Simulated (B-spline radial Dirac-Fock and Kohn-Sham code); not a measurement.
Form factor and incoherent scattering function of Pu⁺

System: Pu⁺, [Rn] 5f6 7p1 (an excited configuration).

Input of the calculation (task.json; shells as n, l, electrons):

```json
{"items": [{
  "Z": 94,
  "q": 1,
  "cfg": [[1, 0, 2], [2, 0, 2], [2, 1, 6], [3, 0, 2], [3, 1, 6], [3, 2, 10], [4, 0, 2], [4, 1, 6], [4, 2, 10], [4, 3, 14], [5, 0, 2], [5, 1, 6], [5, 2, 10], [5, 3, 6], [6, 0, 2], [6, 1, 6], [7, 1, 1]],
  "A": 244,
  "rrms": 5.8948,
  "do": ["scatter"],
  "s": [0.0, 0.05, 0.1, 0.15, 0.2, 0.25, 0.3, 0.35, 0.4, 0.45, 0.5, 0.6, 0.7, 0.8, 0.9, 1.0, 1.1, 1.2, 1.4, 1.6, 1.8, 2.0, 2.5, 3.0, 3.5, 4.0, 5.0, 6.0],
  "pz": [0, 0.1, 0.2, 0.3, 0.4, 0.5, 0.6, 0.8, 1.0, 1.2, 1.4, 1.6, 1.8, 2.0, 2.5, 3.0, 4.0, 5.0, 7.0, 10.0, 15.0, 20.0, 30.0, 40.0, 60.0, 100.0],
  "hv_scatter": [1000, 5000, 17479.3, 20000, 30000, 100000, 500000, 1000000]
}]}
```

Launch: `python xray_run.py task.json out`

The computed values come from a B-spline atomic structure program: configuration-average Dirac-Fock orbitals. f₀ is the Fourier transform of the spherical electron density, S the Waller-Hartree incoherent function, and s = sin θ/λ.

| s (Å⁻¹) | f₀ | S |
| --- | --- | --- |
| 0 | 93.000 | 0.000 |
| 0.05 | 91.514 | 1.856 |
| 0.1 | 88.150 | 4.956 |
| 0.15 | 84.008 | 8.263 |
| 0.2 | 79.428 | 11.409 |
| 0.25 | 74.774 | 14.304 |
| 0.3 | 70.365 | 17.044 |
| 0.35 | 66.348 | 19.647 |
| 0.4 | 62.737 | 22.076 |
| 0.45 | 59.485 | 24.325 |
| 0.5 | 56.531 | 26.424 |
| 0.6 | 51.313 | 30.329 |
| 0.7 | 46.809 | 33.957 |
| 0.8 | 42.889 | 37.329 |
| 0.9 | 39.468 | 40.453 |
| 1 | 36.463 | 43.327 |
| 1.1 | 33.790 | 45.932 |
| 1.2 | 31.376 | 48.258 |
| 1.4 | 27.140 | 52.184 |
| 1.6 | 23.565 | 55.452 |
| 1.8 | 20.628 | 58.354 |
| 2 | 18.315 | 61.020 |
| 2.5 | 14.679 | 66.894 |
| 3 | 12.588 | 71.607 |
| 3.5 | 10.839 | 75.149 |
| 4 | 9.189 | 77.795 |
| 5 | 6.651 | 81.539 |
| 6 | 5.299 | 84.135 |

f₀ starts at the number of electrons, 93, and has fallen to half at s ≈ 0.71 Å⁻¹. The sum of ⟨r²⟩ over the electrons is 88.78 bohr².
